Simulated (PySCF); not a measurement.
Gas-phase reaction: InH + 5 C3H4 (cyclic) = InH3 + 3 C5H6 (cyclopentadiene)

Method: PySCF energies (xtb for GFN2) plus ideal-gas RRHO corrections (1 bar). † marks an energy on the PBE0/def2-TZVP geometry and frequencies; other levels use their own. MP2 freezes the core. All species are closed-shell singlets. B3LYP is the form with VWN-RPA correlation. In: scalar-relativistic def2 core potential, no spin-orbit coupling. InH, InH3: computed as isolated molecules; such fragments, hydroxides, amides, oligomers or adducts are transient or little studied in the gas. MP2 isn't extrapolated to the basis-set limit; its ΔH°(298 K) is -1017.1 kJ in def2-SVP and -1029.0 kJ in def2-TZVPP. The harmonic model lacks anharmonicity and excited electronic states, which grow with temperature; levels with a mode under 35 cm⁻¹ are left out. Warning, point group unlike the PBE0 one: C5H6 (cyclopentadiene) (GFN2-xTB).

ΔH° and ΔS° at 298 K: B3LYP/def2-TZVP† -962 kJ, -371 J/K; GFN2-xTB -965 kJ, -353 J/K; HF/def2-TZVP† -991 kJ, -371 J/K; MP2/def2-SVP† -1017 kJ, -371 J/K; MP2/def2-TZVPP† -1029 kJ, -371 J/K.

### Question
With the heat capacities included, give log10 K (1 bar) at 600, 1000, 1400, 1800, 2500 K from B3LYP/def2-TZVP†, GFN2-xTB, HF/def2-TZVP†, MP2/def2-SVP†, MP2/def2-TZVPP†.

### Answer
| T (K) | B3LYP/def2-TZVP† | GFN2-xTB | HF/def2-TZVP† | MP2/def2-SVP† | MP2/def2-TZVPP† |
|---|---|---|---|---|---|
| 600 | 64.3 | 65.5 | 66.8 | 69.1 | 70.1 |
| 1000 | 30.9 | 32.0 | 32.4 | 33.8 | 34.4 |
| 1400 | 16.8 | 17.8 | 17.8 | 18.8 | 19.3 |
| 1800 | 9.0 | 10.1 | 9.8 | 10.6 | 10.9 |
| 2500 | 1.5 | 2.6 | 2.1 | 2.7 | 2.9 |
